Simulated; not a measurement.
`C=C[CH2][Al]([F])[F]` + HI → `[F][Al]([F])[I]` + propene at 500 K and 1 bar (ligand exchange at the Al–C bond).

Gas-phase electronic energies from the program, PBE0-D4/def2-TZVP geometries. CBS: MP2 limit from def2 TZ/QZ plus the TZ coupled-cluster correction, frozen cores. Elements past krypton have def2 core potentials. For I outer-core shells are correlated without core-valence functions, which leaves a few kJ/mol of doubt a bond. One conformer a species, not always the lowest.

| species | CCSD(T)/CBS energy (Eh) | H − E (kJ/mol) | S (J/(mol·K)) |
| --- | --- | --- | --- |
| `C=C[CH2][Al]([F])[F]` | -558.91415 | 246.7 | 429.5 |
| HI | -298.03592 | 28.6 | 221.6 |
| `[F][Al]([F])[I]` | -739.25894 | 46.3 | 356.2 |
| `C=CC` | -117.74610 | 238.4 | 304.6 |

H − E and S are ideal-gas, rigid-rotor, harmonic terms from PBE0-D4/def2-TZVP, for one conformer and one mirror image of each species. 1 Eh = 2625.50 kJ/mol, R = 8.31446 J/(mol·K).

Q: By hand: ΔE, ΔH, ΔS and ΔG.

A: ΔE = (-739.25894) + (-117.74610) − (-558.91415) − (-298.03592) = -0.05497 Eh = -144.3 kJ/mol. Δ(H − E) = 46.3 + 238.4 − 246.7 − 28.6 = 9.4, so ΔH = -134.9 kJ/mol. ΔS = 356.2 + 304.6 − 429.5 − 221.6 = 9.7 J/(mol·K). ΔG = -134.9 − 500 × (9.7)/1000 = -139.8 kJ/mol.

Q: By hand: the equilibrium constant, and the temperature at which ΔG would vanish if ΔH and ΔS stayed fixed.

A: log₁₀ K = −ΔG/(RT ln 10) = 14.6. ΔH and −TΔS have one sign here, so there is no such temperature.

The number of gas molecules stays the same, so ΔS is small and ΔH decides. A doubt of 5 kJ/mol in ΔE shifts log₁₀ K by 0.5 here. Other conformers and mirror images would add mixing entropy, several J/(mol·K) or more a flexible species. These are equilibria of isolated gas molecules and say nothing of rates. Largest T1 diagnostic: 0.012 (customary marks: 0.02 for closed shells, 0.045 for open ones).

ΔS is within the doubt of such terms, so its sign, and with it that verdict, could turn.

Wall-clock times of runs on species here (2 to 11 atoms): PBE0-D4/def2-TZVP relaxation (4 runs), 2 to 45 s each; PBE0-D4/def2-TZVP vibrational analysis (4 runs), 3.6 s to 2.7 min each. They ran on 2 to 4 threads of AMD EPYC 7R13 or Arm Neoverse V2 (where recorded). Some hosts were shared, so the times are rough. The program was a development build.
